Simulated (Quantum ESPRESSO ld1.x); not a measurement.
Te+, configuration [Kr] 4d10 5s2 5p3.

Calculated with ld1.x of Quantum ESPRESSO 7.5: Dirac Kohn-Sham, revPBE, spin-unpolarised, spherical densities, point nucleus; open shells are shared between the two j in proportion to 2j + 1; speed of light set to 116.481 atomic units (0.85 times the physical value, a model run).

Energy parts (Ry):
| part | energy |
|---|---|
| total | -13749.45 |
| kinetic | 14904.84 |
| electron-nucleus | -33708.25 |
| Hartree | 5410.68 |
| exchange-correlation | -356.72 |

Orbitals (lengths in bohr, moments of r in powers of bohr; r(max) is where P^2 peaks):
orbital  occ.  eigenvalue (Ry)  r(max)      <r>     <r^2>
1s1/2       2         -2361.94   0.017  0.02723  0.001010
2s1/2       2         -366.272   0.099   0.1168   0.01619
2p1/2       2         -342.926   0.076  0.09819   0.01192
2p3/2       4         -313.950   0.083   0.1060   0.01371
3s1/2       2         -73.5087   0.287   0.3162    0.1145
3p1/2       2         -63.9876   0.274   0.3065    0.1094
3p3/2       4         -58.5693   0.290   0.3226    0.1209
3d3/2       4         -42.1654   0.235   0.2938    0.1024
3d5/2       6         -41.0782   0.239   0.2988    0.1058
4s1/2       2         -13.1295   0.693   0.7526    0.6405
4p1/2       2         -9.86150   0.710   0.7887    0.7097
4p3/2       4         -8.83298   0.744   0.8288    0.7838
4d3/2       4         -3.74817   0.806   0.9639     1.092
4d5/2       6         -3.59957   0.819   0.9808     1.131
5s1/2       2         -1.75864    1.75    2.001     4.524
5p1/2       1         -1.06895    2.02    2.380     6.465
5p3/2       2         -0.97117    2.14    2.519     7.244

The highest occupied level is 5p3/2 at -13.213 eV. The density falls to 0.001 e/bohr^3 at r = 4.24 bohr.

Run time: the run behind this needed 0.63 s of wall time on one thread (processor not recorded).
